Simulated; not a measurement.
Reactions of C$_{2}$H$_{6}$F$_{2}$Si, SMILES `C[Si](C)(F)F`.

Gas-phase electronic energies from the program, PBE0-D4/def2-TZVP geometries. CBS: MP2 limit from def2 TZ/QZ plus the TZ coupled-cluster correction, frozen cores. This one scheme is used for every species. No spin–orbit coupling; open shells (•) take unrestricted orbitals. Elements past krypton have def2 core potentials. For Te outer-core shells are correlated without core-valence functions, which leaves a few kJ/mol of doubt a bond. One conformer a species, not always the lowest.

**Question.** Order these by ΔE at CCSD(T)/CBS, lowest first. (Estimate.)
A. `C[Si](C)(F)F` + `CC[TeH]` → `CC[Te]C` + `C[SiH](F)F`
B. `C[Si](C)(F)F` → `F[Si]F` + `CC`
C. `C[Si](C)(F)F` → `[CH3]`• + `C[Si](F)F`•
D. `C[Si](C)(F)F` → `C[SiH2]C(F)F`
E. `C[Si](C)(F)F` + H₂S → `C[Si](C)(F)S` + H–F
F. `C[Si](C)(F)F` + H₂O → `C[Si](O)(F)F` + CH₄
G. `C[Si](C)(F)F` + H–F → `C[Si](F)(F)F` + CH₄
H. `C[Si](C)(F)F` + `[F][Al]([SH])[Cl]` → `C[S][Al]([F])[Cl]` + `C[SiH](F)F`

**Answer.** G (-153.5 kJ/mol), F (-115.0 kJ/mol), A (+43.1 kJ/mol), H (+74.1 kJ/mol), E (+95.7 kJ/mol), B (+215.1 kJ/mol), C (+429.6 kJ/mol), D (+490.0 kJ/mol).

Largest T1 diagnostic: 0.015, for `F[Si]F`.

Wall-clock times of runs on species here (2 to 12 atoms): PBE0-D4/def2-TZVP relaxation (18 runs), 0.6 s to 4.9 min each; PBE0-D4/def2-TZVP vibrational analysis (17 runs), 0.8 s to 3 min each. They ran on 2 to 4 threads of various AMD EPYC, Arm Neoverse and Intel Xeon processors (where recorded). Some hosts were shared, and the program was a development build.
